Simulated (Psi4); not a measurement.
H3Si2, charge +1, singlet, at a GFN2-xTB geometry (a state made from the parent by changing its charge); HF/6-31G (Psi4).

The Psi4 input:
```
memory 2 GB

molecule mol {
1 1
Si    1.070506   -0.624528    0.041337
Si   -0.945683    0.497519   -0.028809
H     2.025848    0.517458   -0.115249
H    -1.737688    1.747244   -0.124543
H    -2.035677   -0.486568    0.064397
}

set {
  basis 6-31g
  reference rhf
  scf_initial_accelerator none
}

energy('scf')
print_variables()
```

The log (banner, timings and long lists left out):

```
   => Loading Basis Set <=

    Name: 6-31G
    Role: ORBITAL
    Keyword: BASIS

         ---------------------------------------------------------
                                   SCF
               by Justin Turney, Rob Parrish, Andy Simmonett
                          and Daniel G. A. Smith
                              RHF Reference
         ---------------------------------------------------------

  ==> Geometry <==

    Molecular point group: c1
    Full point group: C1

    Geometry (in Angstrom), charge = 1, multiplicity = 1:

       Center              X                  Y                   Z               Mass
    ------------   -----------------  -----------------  -----------------  -----------------
         SI           1.041156204446    -0.594664431046     0.038391334784    27.976926534650
         SI          -0.975032795554     0.527382568954    -0.031754665216    27.976926534650
         H            1.996498204446     0.547321568954    -0.118194665216     1.007825032230
         H           -1.767037795554     1.777107568954    -0.127488665216     1.007825032230
         H           -2.065026795554    -0.456704431046     0.061451334784     1.007825032230

  Running in c1 symmetry.

  Rotational constants: A =      3.70621  B =      0.19760  C =      0.18760 [cm^-1]
  Rotational constants: A = 111109.29453  B =   5923.86010  C =   5624.18236 [MHz]
  Nuclear repulsion =   67.292338298148294

  Charge       = 1
  Multiplicity = 1
  Electrons    = 30
  Nalpha       = 15
  Nbeta        = 15

  ==> Algorithm <==

  SCF Algorithm Type is DF.
  DIIS enabled.
  MOM disabled.
  Fractional occupation disabled.
  Guess Type is SAD.
  Energy threshold   = 1.00e-06
  Density threshold  = 1.00e-06
  Integral threshold = 1.00e-12

  ==> Primary Basis <==

  Basis Set: 6-31G
    Blend: 6-31G
    Number of shells: 20
    Number of basis functions: 32
    Number of Cartesian functions: 32
    Spherical Harmonics?: false
    Max angular momentum: 1

   => Loading Basis Set <=

    Name: (6-31G AUX)
    Role: JKFIT
    Keyword: DF_BASIS_SCF

  ==> Integral Setup <==

  SCF_SUBTYPE=INCORE selected. In-core MEM_DF algorithm will be used.
  Using in-core AOs.

  ==> MemDFJK: Density-Fitted J/K Matrices <==

    J tasked:                   Yes
    K tasked:                   Yes
    wK tasked:                   No
    Algorithm:                 Core
    Schwarz Cutoff:           1E-12
    Mask sparsity (%):       0.3906
    Fitting Condition:        1E-10

   => Auxiliary Basis Set <=

  Basis Set: (6-31G AUX)
    Blend: CC-PVDZ-JKFIT
    Number of shells: 99
    Number of basis functions: 335
    Number of Cartesian functions: 335
    Spherical Harmonics?: false
    Max angular momentum: 3

  Minimum eigenvalue in the overlap matrix is 1.3884490832E-02.
  Reciprocal condition number of the overlap matrix is 3.7391260454E-03.
    Using symmetric orthogonalization.

  ==> Pre-Iterations <==

  SCF Guess: Superposition of Atomic Densities via on-the-fly atomic UHF (no occupation information).

   -------------------------
    Irrep   Nso     Nmo
   -------------------------
     A         32      32
   -------------------------
    Total      32      32
   -------------------------

  ==> Iterations <==

                           Total Energy        Delta E     RMS |[F,P]|

   @DF-RHF iter SAD:  -578.71701650722150   -5.78717e+02   0.00000e+00
   @DF-RHF iter   1:  -579.09229540707588   -3.75279e-01   4.97754e-03 DIIS
   @DF-RHF iter   2:  -579.12390496051444   -3.16096e-02   1.06403e-03 DIIS
   @DF-RHF iter   3:  -579.12569394369370   -1.78898e-03   3.30214e-04 DIIS
   @DF-RHF iter   4:  -579.12610768976288   -4.13746e-04   1.53751e-04 DIIS
   @DF-RHF iter   5:  -579.12629570496699   -1.88015e-04   9.06309e-05 DIIS
   @DF-RHF iter   6:  -579.12639377458595   -9.80696e-05   4.97350e-05 DIIS
   @DF-RHF iter   7:  -579.12643030143522   -3.65268e-05   1.09335e-05 DIIS
   @DF-RHF iter   8:  -579.12643126507066   -9.63635e-07   2.48973e-06 DIIS
   @DF-RHF iter   9:  -579.12643129545529   -3.03846e-08   9.38688e-07 DIIS
  Energy and wave function converged.

  ==> Post-Iterations <==

    Orbital Energies [Eh]
    ---------------------

    Doubly Occupied:

       1A    -69.050203     2A    -69.024931     3A     -6.419494
       4A     -6.387118     5A     -4.522244     6A     -4.521927
       7A     -4.520467     8A     -4.487094     9A     -4.487079
      10A     -4.484428    11A     -0.977958    12A     -0.864556
      13A     -0.716809    14A     -0.651899    15A     -0.534834

    Virtual:

      16A     -0.266841    17A     -0.154809    18A     -0.106271
      19A     -0.015407    20A      0.017027    21A      0.041852
      22A      0.112602    23A      0.145655    24A      0.153828
      25A      0.172024    26A      0.197680    27A      0.226237
      28A      0.238093    29A      0.293264    30A      0.986325
      31A      1.030511    32A      1.044198

    Final Occupation by Irrep:
              A
    DOCC [    15 ]
    NA   [    15 ]
    NB   [    15 ]

  @DF-RHF Final Energy:  -579.12643129545529

   => Energetics <=

    Nuclear Repulsion Energy =             67.2923382981482945
    One-Electron Energy =                -929.5355004963982992
    Two-Electron Energy =                 283.1167309027947567
    Total Energy =                       -579.1264312954552906

Computation Completed

Properties will be evaluated at   0.000000,   0.000000,   0.000000 [a0]

Properties computed using the SCF density matrix

 Multipole Moments:

 ------------------------------------------------------------------------------------
     Multipole            Electronic (a.u.)      Nuclear  (a.u.)        Total (a.u.)
 ------------------------------------------------------------------------------------

 L = 1.  Multiply by 2.5417464519 to convert [e a0] to [Debye]
 Dipole X            :          1.2907661           -1.7193459           -0.4285798
 Dipole Y            :         -1.0327734            1.7494681            0.7166947
 Dipole Z            :          0.1039101           -0.1725672           -0.0686571
 Magnitude           :                                                    0.8378817

 ------------------------------------------------------------------------------------

  Variable Map:
  ----------------------------------------------------------------------------
  "CURRENT ENERGY"           =>    -579.126431295455
  "CURRENT REFERENCE ENERGY" =>    -579.126431295455
  "DD SOLVATION ENERGY"      =>       0.000000000000
  "HF KINETIC ENERGY"        =>     579.750739359876
  "HF POTENTIAL ENERGY"      =>   -1158.877170655331
  "HF TOTAL ENERGY"          =>    -579.126431295455
  "HF VIRIAL RATIO"          =>       1.998923143996
  "NUCLEAR REPULSION ENERGY" =>      67.292338298148
  "ONE-ELECTRON ENERGY"      =>    -929.535500496398
  "PCM POLARIZATION ENERGY"  =>       0.000000000000
  "PE ENERGY"                =>       0.000000000000
  "SCF ITERATION ENERGY"     =>    -579.126431295455
  "SCF ITERATIONS"           =>       9.000000000000
  "SCF TOTAL ENERGY"         =>    -579.126431295455
  "TWO-ELECTRON ENERGY"      =>     283.116730902795

  Array Variable Map:
  ----------------------------------------------------------------------------
  "CURRENT DIPOLE"           =>      -0.428579839745 ... -0.068657090966 1 by 3
  "SCF DIPOLE"               =>      -0.428579839745 ... -0.068657090966 1 by 3
  "SCF TOTAL ENERGIES"       =>    -578.717016507222 ... -579.126431295455 1 by 10
```
